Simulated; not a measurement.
PBE against PBE0 for O4Si4, multiplicity 1. Each level is taken at its own relaxed geometries (where no basis is named, def2-SVP; DFT functionals carry a dispersion term only where D3 is named).

The structure compared is the lowest at PBE0 among those that both levels reach and that pass the checks made (modes over 15 cm⁻¹, clear bonding, no singlet with degenerate open orbitals and, where defined, T1 under 0.022 for singlets or 0.03 for open shells and <S²> within 0.1 of the pure value). Its geometry at PBE0:

```xyz
8

Si     2.1815     0.0000    -0.5903
O      1.3031     1.3031     0.0000
Si     0.0000     2.1815     0.5903
O     -1.3031     1.3031     0.0000
Si    -2.1815     0.0000    -0.5903
O     -1.3031    -1.3031     0.0000
Si     0.0000    -2.1815     0.5903
O      1.3031    -1.3031     0.0000
```
Charge 0, spin multiplicity 1.

```
quantity                                                                                                                                                                                                                           PBE   PBE0  PBE − PBE0
-------------------------------------------------------------------------------------------------------------------------------------------------------------------------------------------------------------------------------  -----  -----  ----------
D4h saddle (mode on Si atoms) above the D2d minimum (kcal/mol)                                                                                                                                                                     2.8    2.2        +0.5
three-dimensional, 12 bonds (4 O with 3 neighbours, 4 Si with 3 neighbours) (Td) above three-dimensional, 8 bonds (4 O with 2 neighbours, 4 Si with 2 neighbours) (D2d) (kcal/mol)                                                11.1    9.0        +2.1
three-dimensional, 8 bonds (1 O with 1 neighbour, 3 O with 2 neighbours, 3 Si with 2 neighbours, 1 Si with 3 neighbours) (C1) above three-dimensional, 8 bonds (4 O with 2 neighbours, 4 Si with 2 neighbours) (D2d) (kcal/mol)   43.2   48.0        -4.8
mean O–Si bond (Å)                                                                                                                                                                                                               1.699  1.679      +0.020
highest mode (cm⁻¹)                                                                                                                                                                                                                988   1050         -62
harmonic zero-point energy (kcal/mol)                                                                                                                                                                                            10.96  11.62       -0.66
```

Energy differences are electronic, without zero-point terms. The ab initio and DFT runs are restricted. Only some starts were tried; other isomers or loose complexes may lie lower. These singlets are restricted; the higher structures may have open shells. Modes are matched by rank, not by symmetry. 

PBE0 is itself an approximate functional, so these are differences between two approximations. Differences are taken before rounding.
The multiplicity was held at 1; other spin states were not compared, and one may lie lower. One of the starts was a linear chain, and its run left the line without a push: numerical noise or an electronic solution of lower symmetry bent it.
Bonds are judged by distance (1.2 times the sum of covalent radii, 1.32 for bridging hydrogen, 1.5 where pieces are held stiffly; atoms across a flat four-ring of two O, N, S or halogen bridges, and doubly bridged s-block atoms, are not joined).
